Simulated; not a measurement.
Fr+, configuration [Rn] (the NIST ground configuration). Calculated with a radial shooting solver on a logarithmic mesh with Libxc functionals: scalar-relativistic Kohn-Sham, SCAN, spin-polarised, spherical densities, finite nucleus; meta-GGA in the generalised Kohn-Sham scheme; Fermi nuclear charge, rms radius 5.6951 fm.

Normalised radial functions P(r) = r R(r), r in bohr:

| r | 6s | 6p |
|---|---|---|
| 0.001409 | 0.0608 | 0.0025 |
| 0.001641 | 0.0667 | 0.0032 |
| 0.00191 | 0.0729 | 0.0040 |
| 0.002206 | 0.0788 | 0.0051 |
| 0.002568 | 0.0850 | 0.0065 |
| 0.00299 | 0.0911 | 0.0083 |
| 0.003481 | 0.0967 | 0.0105 |
| 0.00402 | 0.1012 | 0.0132 |
| 0.004679 | 0.1048 | 0.0167 |
| 0.005448 | 0.1067 | 0.0210 |
| 0.006291 | 0.1063 | 0.0260 |
| 0.007324 | 0.1029 | 0.0324 |
| 0.008527 | 0.0958 | 0.0402 |
| 0.009926 | 0.0842 | 0.0493 |
| 0.01146 | 0.0684 | 0.0593 |
| 0.01335 | 0.0462 | 0.0712 |
| 0.01554 | 0.0185 | 0.0842 |
| 0.01794 | -0.0126 | 0.0970 |
| 0.02089 | -0.0490 | 0.1100 |
| 0.02432 | -0.0865 | 0.1211 |
| 0.02831 | -0.1214 | 0.1283 |
| 0.03269 | -0.1474 | 0.1293 |
| 0.03806 | -0.1615 | 0.1216 |
| 0.04431 | -0.1559 | 0.1022 |
| 0.05117 | -0.1282 | 0.0715 |
| 0.05957 | -0.0737 | 0.0259 |
| 0.06935 | 0.0032 | -0.0304 |
| 0.08074 | 0.0912 | -0.0905 |
| 0.09324 | 0.1683 | -0.1413 |
| 0.1085 | 0.2212 | -0.1752 |
| 0.1264 | 0.2223 | -0.1752 |
| 0.1459 | 0.1633 | -0.1355 |
| 0.1699 | 0.0418 | -0.0520 |
| 0.1978 | -0.1135 | 0.0601 |
| 0.2303 | -0.2529 | 0.1712 |
| 0.2659 | -0.3202 | 0.2424 |
| 0.3096 | -0.2838 | 0.2499 |
| 0.3604 | -0.1314 | 0.1724 |
| 0.4162 | 0.0846 | 0.0311 |
| 0.4845 | 0.3176 | -0.1532 |
| 0.5641 | 0.4645 | -0.3134 |
| 0.6567 | 0.4578 | -0.3917 |
| 0.7584 | 0.2934 | -0.3579 |
| 0.8829 | -0.0011 | -0.2074 |
| 1.028 | -0.3446 | 0.0308 |
| 1.187 | -0.6433 | 0.2945 |
| 1.382 | -0.8408 | 0.5383 |
| 1.609 | -0.8934 | 0.7050 |
| 1.873 | -0.8225 | 0.7800 |
| 2.163 | -0.6782 | 0.7560 |
| 2.518 | -0.4921 | 0.6566 |
| 2.931 | -0.3168 | 0.5132 |
| 3.385 | -0.1844 | 0.3682 |
| 3.941 | -0.0904 | 0.2324 |
| 4.588 | -0.0378 | 0.1293 |
| 5.341 | -0.0129 | 0.0627 |
| 6.168 | -0.0038 | 0.0275 |
| 7.181 | -0.0009 | 0.0097 |

6s: eigenvalue -34.417 eV, 5 radial nodes at r = 0.0170, 0.0690, 0.177, 0.395, 0.882 bohr, <r> = 1.78 bohr, 90 % of the charge inside 2.55 bohr. 6p: eigenvalue -17.839 eV, 4 radial nodes at r = 0.0641, 0.183, 0.428, 1.01 bohr, <r> = 2.23 bohr, 90 % of the charge inside 3.25 bohr.

The calculation behind this took 0.25 s on one thread (processor not recorded).
